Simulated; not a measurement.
Start from `[SiH3][CH2][AlH][Cl]` and change one atom or group to get `[SiH3][CH2][AlH][SiH2]Cl`.

PBE0-D4/def2-TZVP geometries, multiplicity 1. Each molecule was computed in one conformer, which needn't be the lowest.

```json
{"property": "HOMO energy (PBE0/def2-TZVPP) / eV", "`[SiH3][CH2][AlH][Cl]`": "-8.22"}
{"property": "HOMO–LUMO gap (PBE/def2-TZVPP) / eV", "`[SiH3][CH2][AlH][Cl]`": "4.89"}
{"property": "LUMO energy (PBE0/def2-TZVPP) / eV", "`[SiH3][CH2][AlH][Cl]`": "-1.32"}
{"property": "LUMO energy (ωB97M-V/def2-TZVPP) / eV", "`[SiH3][CH2][AlH][Cl]`": "0.31"}
{"property": "HOMO–LUMO gap (PBE0/def2-TZVPP) / eV", "`[SiH3][CH2][AlH][Cl]`": "6.90"}
{"property": "size of the dipole moment (PBE/def2-TZVPP) / D", "`[SiH3][CH2][AlH][Cl]`": "1.75"}
```

Problem. What does the change do to each property? (Best estimate.)

Solution. The program gave:
| property | `[SiH3][CH2][AlH][SiH2]Cl` | shift |
| --- | --- | --- |
| HOMO energy (PBE0/def2-TZVPP) / eV | -7.35 | 0.87 |
| HOMO–LUMO gap (PBE/def2-TZVPP) / eV | 4.34 | -0.55 |
| LUMO energy (PBE0/def2-TZVPP) / eV | -1.10 | 0.22 |
| LUMO energy (ωB97M-V/def2-TZVPP) / eV | 0.68 | 0.37 |
| HOMO–LUMO gap (PBE0/def2-TZVPP) / eV | 6.24 | -0.66 |
| size of the dipole moment (PBE/def2-TZVPP) / D | 1.38 | -0.37 |

With PBE0 the HOMO rises by 0.87 eV and the LUMO rises by 0.22 eV, so the gap narrows by about 0.65 eV. PBE moves the HOMO by 0.68 eV and ωB97M-V by 1.03 eV. Dipoles are sizes alone; their direction can turn.

Positive LUMOs are unbound, so they and the gaps depend on the basis.

Wall times of runs on species here (10 to 13 atoms): PBE0-D4/def2-TZVPP single point (2 runs), 6.5 to 8.5 s each on 2 to 4 threads; B97M-V/def2-TZVPP single point, 16 s on 2 threads; PBE0-D4/def2-TZVP relaxation (2 runs), 87 s to 1.9 min each on 2 to 4 threads; PBE0-D4/def2-TZVP vibrational analysis, 5.2 min on 2 threads. They ran on Arm Neoverse V1 or Intel Xeon Platinum 8259CL. The hosts were shared, so the times are rough. The program was a development build.
